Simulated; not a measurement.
## 14-atom H-ended SiGe nanodots: computed trends

8 gas-phase species were relaxed and their properties computed with PBE0-D3(BJ)/def2-SVP // PBE-D3(BJ)/def2-SVP. The level after // gave the geometry.

Orbital energies are measured against the vacuum level. The ionisation energy is E(N − 1) − E(N) at the parent's geometry. The sites of the replaced atoms aren't shown; other arrangements give other values.

A: Si14H20 nanodot (34 atoms, charge 0, multiplicity 1)
B: Si12Ge2H20 nanodot, form with Ge on one chosen set of sites (34 atoms, charge 0, multiplicity 1)
C: Si10Ge4H20 nanodot, form with Ge on one chosen set of sites (34 atoms, charge 0, multiplicity 1)
D: Si8Ge6H20 nanodot, form with Ge on one chosen set of sites (34 atoms, charge 0, multiplicity 1)
E: Si6Ge8H20 nanodot, form with Ge on one chosen set of sites (34 atoms, charge 0, multiplicity 1)
F: Si4Ge10H20 nanodot, form with Ge on one chosen set of sites (34 atoms, charge 0, multiplicity 1)
G: Si2Ge12H20 nanodot, form with Ge on one chosen set of sites (34 atoms, charge 0, multiplicity 1)
H: Ge14H20 nanodot (34 atoms, charge 0, multiplicity 1)

```json
[
 {"species": "A", "HOMO (eV)": "-7.34", "LUMO (eV)": "-1.25", "HOMO–LUMO gap (eV)": "6.09", "vertical ionisation energy (Delta-SCF) (eV)": "8.49", "dipole moment (D)": "0.00"},
 {"species": "B", "HOMO (eV)": "-7.28", "LUMO (eV)": "-1.19", "HOMO–LUMO gap (eV)": "6.09", "vertical ionisation energy (Delta-SCF) (eV)": "8.43", "dipole moment (D)": "0.13"},
 {"species": "C", "HOMO (eV)": "-7.25", "LUMO (eV)": "-1.14", "HOMO–LUMO gap (eV)": "6.12", "vertical ionisation energy (Delta-SCF) (eV)": "8.40", "dipole moment (D)": "0.07"},
 {"species": "D", "HOMO (eV)": "-7.21", "LUMO (eV)": "-1.07", "HOMO–LUMO gap (eV)": "6.14", "vertical ionisation energy (Delta-SCF) (eV)": "8.34", "dipole moment (D)": "0.08"},
 {"species": "E", "HOMO (eV)": "-7.17", "LUMO (eV)": "-1.00", "HOMO–LUMO gap (eV)": "6.17", "vertical ionisation energy (Delta-SCF) (eV)": "8.30", "dipole moment (D)": "0.09"},
 {"species": "F", "HOMO (eV)": "-7.12", "LUMO (eV)": "-0.94", "HOMO–LUMO gap (eV)": "6.19", "vertical ionisation energy (Delta-SCF) (eV)": "8.25", "dipole moment (D)": "0.05"},
 {"species": "G", "HOMO (eV)": "-7.07", "LUMO (eV)": "-0.88", "HOMO–LUMO gap (eV)": "6.20", "vertical ionisation energy (Delta-SCF) (eV)": "8.19", "dipole moment (D)": "0.03"},
 {"species": "H", "HOMO (eV)": "-7.04", "LUMO (eV)": "-0.81", "HOMO–LUMO gap (eV)": "6.23", "vertical ionisation energy (Delta-SCF) (eV)": "8.15", "dipole moment (D)": "0.00"}
]
```

The HOMO runs from -7.34 eV (A) to -7.04 eV (H), a spread of 0.30 eV. The LUMO runs from -1.25 eV (A) to -0.81 eV (H), a spread of 0.44 eV. The HOMO–LUMO gap runs from 6.09 eV (B) to 6.23 eV (H), a spread of 0.14 eV. The vertical ionisation energy (Delta-SCF) runs from 8.15 eV (H) to 8.49 eV (A), a spread of 0.34 eV. The dipole moment runs from 0.00 D (H) to 0.13 D (B), a spread of 0.13 D. The vertical ionisation energy (Delta-SCF) plus ε(HOMO) averages 1.13 eV, a measure of how far orbital energies of this functional are from removal energies.

PBE-D3(BJ)/def2-SVP minus the first level at the same geometries, species by species (eV):

| species | HOMO–LUMO gap | vertical ionisation energy (Delta-SCF) |
|---|---|---|
| A | -1.66 | -0.50 |
| B | -1.67 | -0.49 |
| C | -1.67 | -0.49 |
| D | -1.66 | -0.49 |
| E | -1.65 | -0.49 |
| F | -1.65 | -0.48 |
| G | -1.62 | -0.48 |
| H | -1.65 | -0.48 |

The mean shift of the HOMO–LUMO gap is -1.65 eV. The mean shift of the vertical ionisation energy (Delta-SCF) is -0.49 eV. Orbital gaps move far more with the share of exact exchange than differences of total energies do.

Derived quantity: redistribution energy (mixed species minus the weighted end members), in kcal/mol. Level 1: PBE0-D3(BJ)/def2-SVP // PBE-D3(BJ)/def2-SVP. Level 2: PBE-D3(BJ)/def2-SVP.

| case | level 1 | level 2 |
|---|---|---|
| 12 Ge: Si2Ge12H20 nanodot, form with Ge on one chosen set of sites | -2.0 | -1.8 |
| 2 Ge: Si12Ge2H20 nanodot, form with Ge on one chosen set of sites | -1.1 | -0.9 |
| 4 Ge: Si10Ge4H20 nanodot, form with Ge on one chosen set of sites | -0.9 | -0.4 |
| 6 Ge: Si8Ge6H20 nanodot, form with Ge on one chosen set of sites | -0.4 | 0.1 |
| 8 Ge: Si6Ge8H20 nanodot, form with Ge on one chosen set of sites | -0.4 | 0.2 |
| 10 Ge: Si4Ge10H20 nanodot, form with Ge on one chosen set of sites | -0.1 | 0.4 |

At level 1 the values run from -2.0 to -0.1 kcal/mol. Level 2 differs from level 1 by 0.4 kcal/mol on average, and both put the cases in the same order.

Limits: lone species in the gas phase, one start for each with no search for lower structures at the DFT level, no frequency check at the DFT level, no zero-point, thermal or spin–orbit terms unless named.

Codes: unnamed code.
